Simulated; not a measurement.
Values are calculated unless marked as measured or tabulated.
Task: Orbital eigenvalues (eV) of neutral lawrencium, [Rn] 5f14 7s2 7p1, of relativity; Dirac values are averaged over j with weights 2j + 1. Spin-unpolarised spherical Kohn-Sham, PBEsol, point nucleus unless stated (finite: rms radius 5.9465 fm), a radial shooting solver on a logarithmic mesh with Libxc functionals. A level marked "c x" has the speed of light scaled by that factor and shares open shells by 2j + 1; other Dirac levels either fill j = l - 1/2 first or share by 2j + 1.

| shell | non-rel. |
|---|---|
| 4p | -1413.2 |
| 4d | -1120.3 |
| 4f | -709.27 |
| 5s | -346.51 |
| 5p | -281.65 |
| 5d | -165.72 |
| 6s | -48.220 |
| 6p | -30.247 |
| 5f | -26.215 |
| 6d (empty) | -5.6094 |
| 7s | -5.0360 |
| 7p | -2.2953 |

Give the values at the level "Dirac, c x 5".

Result: 
shell       Dirac, c x 5  change of magnitude (%)
4p               -1419.5                    +0.44
4d               -1120.1                    -0.01
4f               -707.20                    -0.29
5s               -350.58                    +1.18
5p               -283.16                    +0.54
5d               -165.54                    -0.11
6s               -48.798                    +1.20
6p               -30.330                    +0.28
5f               -25.749                    -1.78
6d (empty)       -5.5068                    -1.83
7s               -5.0705                    +0.68
7p               -2.2850                    -0.45

Cost: of two timed runs behind this, the shorter took 0.23 s of wall time and the longer 0.34 s, on one thread (processor not recorded).
